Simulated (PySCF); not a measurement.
W(CMe)Me3, C5H12W (singlet state).
Bonds: W1–C2, W1–C7, W1–C11, W1–C15, C2–C3. Hydrogens: H4, H5, H6 on C3; H8, H9, H10 on C7; H12, H13, H14 on C11; H16, H17, H18 on C15.

Theory: PBE0-D3(BJ)/def2-SVP geometry optimisation, gas phase, def2 core potentials past Kr (PySCF 2.14.0).

(1) How far are the bound atoms from W1?

(2) List the angles at W1.

(3) What is the shape at W1?

(4) What are the other bond lengths?

(5) Give some angles away from the centre.

## Answers

(1) 4 atoms: C2 1.751 Å, C11 2.111 Å, C15 2.111 Å, C7 2.111 Å. The nearest atom not counted as bound is H14, at 2.68 Å (others tie with it).

(2) 
```
     angle  degrees  distance of the outer atoms (Å)
 C7–W1–C11    115.8                             3.58
 C7–W1–C15    115.7                             3.58
C11–W1–C15    115.5                             3.57
  C2–W1–C7    102.2                             3.01
 C2–W1–C15    102.2                             3.01
 C2–W1–C11    102.1                             3.01
```

(3) Distorted tetrahedral: angles from 102.1° to 115.8°; τ4 = (360° − α − β)/141° = 0.91 with α and β the two widest (0 for a square, 1 for a tetrahedron). The W–C distances aren't all alike: 1.751 to 2.111 Å.

(4) C2–C3 1.470 Å; C3–H4, C3–H5, C3–H6 1.103 Å; C7–H8 and 8 like bonds 1.106 Å.

(5) W1–C2–C3 179.9°.

Point group: near C3v, missed by 0.22 Å at most; the miss may be what the optimiser left on a soft mode (C3 holds within 0.08 Å). Charge 0, singlet. No frequency check.

Time: 2.6 min; peak memory 0.66 GiB. Hardware: one thread, Arm Neoverse V1 (aarch64), on a shared host. This is the geometry optimisation.
